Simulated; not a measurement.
Cartesian coordinates in Å:
```
C -1.041 -0.066 1.645
O -1.232 0.588 0.414
Ge -0.132 0.246 -0.941
C 1.706 0.664 -0.469
Se -0.180 -2.056 -1.466
H -1.869 0.205 2.303
H -0.105 0.238 2.133
H -1.033 -1.158 1.533
H -0.718 1.086 -2.083
H 2.058 -0.004 0.318
H 2.350 0.550 -1.341
H 1.766 1.694 -0.114
H -1.571 -1.988 -1.932
```

Total charge 0; spin multiplicity 1.

List the ωB97M-V/def2-TZVPP orbital energies in eV. (Estimate.)

The program gave: Occupied: -12367.97, -10867.09, -1588.26, -1423.02, -1423.00, -1422.96, -1362.86, -1210.61, -1210.58, -1210.57, -525.83, -282.48, -281.57, -217.71, -174.71, -160.66, -160.56, -160.39, -124.00, -123.95, -123.90, -60.57, -60.55, -60.41, -60.34, -60.31, -36.89, -36.78, -36.73, -36.68, -36.68, -30.51, -22.91, -22.06, -21.50, -17.45, -15.17, -15.04, -14.62, -14.24, -13.95, -12.95, -11.80, -11.35, -10.65, -9.93, -9.21. Lowest empty: 1.86, 2.13, 2.61, 2.89, 3.46, 3.99, 4.28, 4.48.

Wall time of a run on this molecule (13 atoms): wB97M-V/def2-TZVPP single point, 9 s. It ran on one NVIDIA H100 GPU, with 2 threads of AMD EPYC 7R13. The host and GPU were shared, and the program was a development build.
